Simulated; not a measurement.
Question: Coulomb parameter of the 5f shell of the neptunium ion Np2+ in the model configuration [Rn] 5f4 6d1, as a second difference U = [E(n + 0.5) + E(n - 0.5) - 2 E(n)] / (0.5)^2 with all orbitals relaxed. "Bare": the charge of the atom changes with n. "Screened": the 6d shell takes up the change at fixed total charge, which measures U(5f,5f) + U(6d,6d) - 2 U(5f,6d). All-electron calculation, Dirac Kohn-Sham, PBE, spin-unpolarised, spherical densities, finite nucleus; open shells are shared between the two j in proportion to 2j + 1; Fermi nuclear charge, rms radius 5.7436 fm. Program: a radial shooting solver on a logarithmic mesh with Libxc functionals. Estimate both.

Answer: U(bare) = 12.258 eV, U(screened by 6d) = 2.103 eV.

Run times: 5 timed runs behind this needed 0.28 to 0.31 s of wall time each (median 0.3 s), on one thread (processor not recorded).
